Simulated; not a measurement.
Coupled-cluster diagnostics for Cu(CNMe)(SMe) (C3H6CuNS).

Geometry of the singlet (r2SCAN-D4/def2-SVP):

Cartesian coordinates in Å:
```
C -0.9608 -0.1785 0.5649
C -2.4769 -1.9685 1.6461
C 2.7176 1.6713 -1.7431
Cu 0.0955 1.0673 -0.1909
N -1.6485 -0.9961 1.0567
S 1.2902 2.6094 -1.0658
H -3.4059 -1.5005 2.0056
H -1.9639 -2.4392 2.4990
H -2.7334 -2.7465 0.9104
H 3.2819 1.1497 -0.9550
H 3.3956 2.3930 -2.2239
H 2.4086 0.9385 -2.5041
```

Correlated methods freeze 18 core orbitals. No other spin state of charge 0 was run. Another isomer (singlet) lies 0.60 eV lower at PBE0-D4/def2-TZVP; other spin states weren't run for this one.

Estimate the CCSD(T) correlation energy, the shares of MP2 and (T), T1 and the reference's ⟨S²⟩ for: charge 0, singlet, own geometry in def2-SVP; and the rough time on 4 threads of Arm Neoverse V1 on a shared host.


```tsv
state	basis	correlation (eV)	MP2 share (%)	(T) share (%)	T1	⟨S²⟩ (pure)	wall time
charge 0, singlet, own geometry	def2-SVP	-29.604	95.6	4.2	0.022	0.00 (0.00)	22 s
```
Customary marks for T1 are 0.02 (closed shells), 0.045 (open shells) and about 0.05 (3d metals). T1 exceeds 0.02 in 1 of 1 rows and 0.045 in 0; the higher it lies, the less the single-reference result can be trusted.
